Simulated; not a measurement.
Rf5+, 99 electrons, occupied as [Rn] 5f13.

Calculated with a radial shooting solver on a logarithmic mesh with Libxc functionals: Dirac Kohn-Sham, BLYP, spin-unpolarised, spherical densities, finite nucleus; open shells fill j = l - 1/2 first; Fermi nuclear charge, rms radius 5.95 fm (estimated from 0.836 A^(1/3) + 0.57 fm).

Energy parts (hartree):
part                        energy
total                  -38709.4168
kinetic                 51354.3686
electron-nucleus      -103390.7325
Hartree                 13932.2296
exchange-correlation     -605.2824

Orbitals (lengths in bohr, moments of r in powers of bohr):
| orbital | occ. | eigenvalue (hartree) | <1/r> | small-component weight |
|---|---|---|---|---|
| 1s1/2 | 2 | -5776.686 | 155.8 | 1.71e-01 |
| 2s1/2 | 2 | -1135.074 | 40.68 | 4.13e-02 |
| 2p1/2 | 2 | -1101.700 | 40.87 | 4.17e-02 |
| 2p3/2 | 4 | -837.3591 | 26.31 | 3.32e-02 |
| 3s1/2 | 2 | -298.9188 | 14.53 | 1.44e-02 |
| 3p1/2 | 2 | -283.0725 | 14.49 | 1.44e-02 |
| 3p3/2 | 4 | -220.2542 | 10.61 | 1.19e-02 |
| 3d3/2 | 4 | -195.3757 | 10.51 | 1.18e-02 |
| 3d5/2 | 6 | -183.7062 | 9.848 | 1.12e-02 |
| 4s1/2 | 2 | -83.00547 | 6.223 | 5.49e-03 |
| 4p1/2 | 2 | -75.48394 | 6.126 | 5.40e-03 |
| 4p3/2 | 4 | -58.13245 | 4.802 | 4.42e-03 |
| 4d3/2 | 4 | -46.31782 | 4.632 | 4.20e-03 |
| 4d5/2 | 6 | -43.31569 | 4.396 | 3.98e-03 |
| 4f5/2 | 6 | -27.75065 | 4.168 | 3.63e-03 |
| 4f7/2 | 8 | -26.89751 | 4.080 | 3.54e-03 |
| 5s1/2 | 2 | -21.29739 | 2.847 | 1.97e-03 |
| 5p1/2 | 2 | -18.09674 | 2.739 | 1.86e-03 |
| 5p3/2 | 4 | -13.43434 | 2.226 | 1.48e-03 |
| 5d3/2 | 4 | -8.75496 | 2.011 | 1.25e-03 |
| 5d5/2 | 6 | -8.07158 | 1.915 | 1.17e-03 |
| 6s1/2 | 2 | -4.88124 | 1.212 | 5.11e-04 |
| 6p1/2 | 2 | -3.85497 | 1.100 | 4.29e-04 |
| 6p3/2 | 4 | -3.02785 | 0.8922 | 3.06e-04 |
| 5f5/2 | 6 | -2.80178 | 1.462 | 7.22e-04 |
| 5f7/2 | 7 | -2.68615 | 1.423 | 6.90e-04 |

The highest occupied level is 5f7/2 at -73.094 eV. The electron density at the nucleus is 1.719e+07 e/bohr^3.

Timing: the calculation behind this took 0.19 s on one thread (processor not recorded).
